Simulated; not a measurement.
Reaction (formal exchange of groups at a Zn–S bond): `C[S][ZnH]` + `NC([SiH3])S` → `N[CH]([SiH3])[ZnH]` + `CSS`

Isolated molecules relaxed with PBE0-D4/def2-TZVP; ΔE leaves out vibrations. CBS: MP2 limit from def2 TZ/QZ plus the TZ coupled-cluster correction, frozen cores. DFT in def2-TZVPP. B3LYP here is the variant with VWN-RPA as its local correlation; programs differ in this. Scalar relativity is left out up to krypton. Each species was taken in one conformer, which may not be the lowest.

`C[S][ZnH]`:

Cartesian coordinates in Å:
```
C -0.606 -0.622 -0.739
S -0.521 -0.498 1.080
Zn 0.996 1.024 1.374
H 0.336 -0.963 -1.165
H -0.898 0.323 -1.196
H -1.373 -1.363 -0.963
H 2.065 2.098 1.609
```

`NC([SiH3])S`:

```xyz
11

N     1.306    0.687    0.389
C     0.030    0.555   -0.285
Si   -0.516   -1.255   -0.346
S    -1.255    1.521    0.553
H     2.036    0.198   -0.115
H     1.571    1.662    0.476
H    -0.003    0.971   -1.305
H    -1.704   -1.385   -1.226
H    -0.838   -1.709    1.030
H     0.587   -2.099   -0.890
H    -1.213    0.854    1.719
```

`N[CH]([SiH3])[ZnH]`:

```xyz
11

N    -0.142    0.580   -1.517
C    -0.119    0.548   -0.041
Si    1.290   -0.518    0.564
Zn   -1.810   -0.005    0.824
H    -0.263   -0.348   -1.904
H    -0.900    1.148   -1.873
H     0.117    1.558    0.319
H     2.627   -0.073    0.078
H     1.094   -1.926    0.110
H     1.288   -0.515    2.056
H    -3.182   -0.448    1.384
```

`CSS`:

Z-matrix (Å, degrees):
```
C
S 1 1.802
H 1 1.089 2 110.8
H 1 1.090 2 111.1 3 123.0
H 1 1.093 2 106.0 3 -118.4
S 2 2.037 1 103.0 3 -56.7
H 6 1.349 2 99.3 1 -87.6
```

CCSD(T)/CBS gives +103.6 kJ/mol.

Task: Another level gave +85.4 kJ/mol. Which?
A. ωB97M-V/def2-TZVPP
B. SCS-MP2/def2-TZVPP
C. B3LYP/def2-TZVPP
D. PBE/def2-TZVPP

Result: D. PBE 85.4, ωB97M-V 100.1, B3LYP 93.6, SCS-MP2/def2-TZVPP 104.3 kJ/mol.

Largest T1 diagnostic among the species: 0.014.

From PBE to PBE0 (25 % exact exchange), in def2-TZVPP and without D4, ΔE moves by +11.0 kJ/mol. In def2-TZVPP, CCSD(T) changes the Hartree–Fock value by −19.9 kJ/mol (the triples alone add −2.8 kJ/mol) and MP2 by −18.7 kJ/mol.

Wall-clock times of runs on species here (7 to 11 atoms): PBE0-D4/def2-TZVPP single point (4 runs), 1.5 to 4.5 s each; B97M-V/def2-TZVPP single point (2 runs), 4.7 to 7 s each; wB97M-V/def2-TZVPP single point (4 runs), 6 to 17 s each; PBE0-D4/def2-TZVP relaxation (4 runs), 11 to 35 s each; PBE0-D4/def2-TZVP vibrational analysis (2 runs), 43 to 57 s each; CCSD(T)/def2-TZVPP single point (2 runs), 23 s to 2.4 min each. They ran on 2 to 4 threads of various Arm Neoverse processors (where recorded). Some hosts were shared, and the program was a development build.
